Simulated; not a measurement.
Reaction (redistribution): `C[SiH](Cl)S[SiH2]Cl` + `C=[CH][In]([F])[Cl]` → `C=C[SiH](Cl)S[SiH2]Cl` + `[CH3][In]([F])[Cl]`

Gas-phase electronic energies from the program, PBE0-D4/def2-TZVP geometries. CCSD(T)/CBS adds triple-zeta CCSD(T) − MP2 to the extrapolated MP2 energy (def2 sets, frozen cores). Functionals use def2-TZVPP. def2 core potentials past Kr. For In outer-core shells are correlated without core-valence functions, which leaves a few kJ/mol of doubt a bond. One conformer a species, not always the lowest.

```
         level  ΔE (eV)
        PBE-D4    -0.08
MP2/def2-QZVPP    -0.07
```

What does CCSD(T)/CBS give? (Best estimate.)

Computed: -0.05 eV. The listed levels differ from it by -0.03, -0.02 eV.

Largest T1 diagnostic among the species: 0.014.

In def2-TZVPP, CCSD(T) changes the Hartree–Fock value by −0.07 eV (the triples alone add −0.01 eV) and MP2 changes it by −0.10 eV. The D4 term adds −0.06 eV with B3LYP and −0.04 eV with PBE0; it sums over pairs of atoms, weighted by their polarisabilities, and B3LYP, whose exchange is more repulsive, gets the larger term.

B3LYP here is the variant with VWN-RPA as its local correlation; programs differ in this.

CCSD(T)/CBS has its own doubt, a few kJ/mol and more with outer-core shells, so smaller differences from it don't rank the levels.

Wall times of runs on species here (7 to 13 atoms): PBE0-D4/def2-TZVPP single point (4 runs), 2 to 3.2 s each on 2 to 4 threads, plus one NVIDIA H100 GPU for 2 of the runs; PBE0-D4/def2-TZVP vibrational analysis (2 runs), 81 s to 2 min each on 4 threads. The processor was AMD EPYC 7R13 (where recorded). Some hosts and some GPUs were shared with other jobs. The program was a development build.
